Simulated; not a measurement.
Program: an electronic-structure code.

Input:

```yaml
crystal:
  periodic: [false, false, false]
  atoms:
    - { symbol: B, position_ang: [0.659599, 0.896862, 1.869942] }
    - { symbol: O, position_ang: [-0.270882, 0.094481, 1.305355] }
    - { symbol: Si, position_ang: [-0.776668, 0.352976, -0.346769] }
    - { symbol: C, position_ang: [-0.133524, -1.037213, -1.333034] }
    - { symbol: C, position_ang: [0.305046, -1.964851, -1.990627] }
    - { symbol: H, position_ang: [1.164832, 1.804819, 1.296849] }
    - { symbol: H, position_ang: [0.95088, 0.655499, 2.991446] }
    - { symbol: H, position_ang: [-2.234841, 0.320065, -0.332207] }
    - { symbol: H, position_ang: [-0.276942, 1.619137, -0.87821] }
    - { symbol: H, position_ang: [0.695599, -2.792975, -2.579744] }
basis:
  gaussian: { orbitals: STO-3G }
hamiltonian:
  xc: pbe
  dispersion: d4
md:
  timestep: 0.25
  n_steps: 25
  ensemble: nvt_langevin
  initial_velocities: maxwell_boltzmann
  seed: 537287
```

Run as:

```bash
$ dft run input.yaml --threads 1 --pin off --max-ram 2048MiB --backend cpu --events-out ev --progress --plain --runs-dir out
```

Task: What happens when this is run?

Result: The input was rejected before any iteration.

```
Error: invalid value for `md.temperature`: is required — the nvt_* ensembles, npt_langevin and the maxwell_boltzmann velocity draw need a target temperature in K
```

Timing: the PBE-D4/STO-3G dynamics run behind this (10 atoms in its input) lasted 0.02 s of wall time on one thread of Arm Neoverse V2. The host was shared, and the program was a development build.
